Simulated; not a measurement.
Results of a calculation; reference values are marked as such.
Problem. The mean radii <r> (bohr) of the occupied orbitals of an atom or ion are listed with their occupations. Code: a radial shooting solver on a logarithmic mesh with Libxc functionals. Model: non-relativistic Kohn-Sham, LDA (Slater exchange, Perdew-Wang correlation), spin-unpolarised, spherical densities, point nucleus.

| orbital | occ. | <r> |
|---|---|---|
| 1s | 2 | 0.01527 |
| 2s | 2 | 0.06372 |
| 2p | 6 | 0.05367 |
| 3s | 2 | 0.1575 |
| 3p | 6 | 0.1490 |
| 3d | 10 | 0.1286 |
| 4s | 2 | 0.3282 |
| 4p | 6 | 0.3257 |
| 4d | 10 | 0.3176 |
| 4f | 14 | 0.2961 |
| 5s | 2 | 0.6032 |
| 5p | 2 | 0.6116 |

Name the element and its charge.

Solution. Z = 99, einsteinium, charge +35: Es35+ in [Kr] 4d10 4f14 5s2 5p2. The 1s radius gives Z: for a bare nucleus <r> = 1.5/Z, 0.01515 bohr for Z = 99, and screening makes it slightly larger (0.01527 here). The occupations add up to 64, and the charge is Z minus that.

Cost: the run behind this needed 0.1 s of wall time on one thread (processor not recorded).
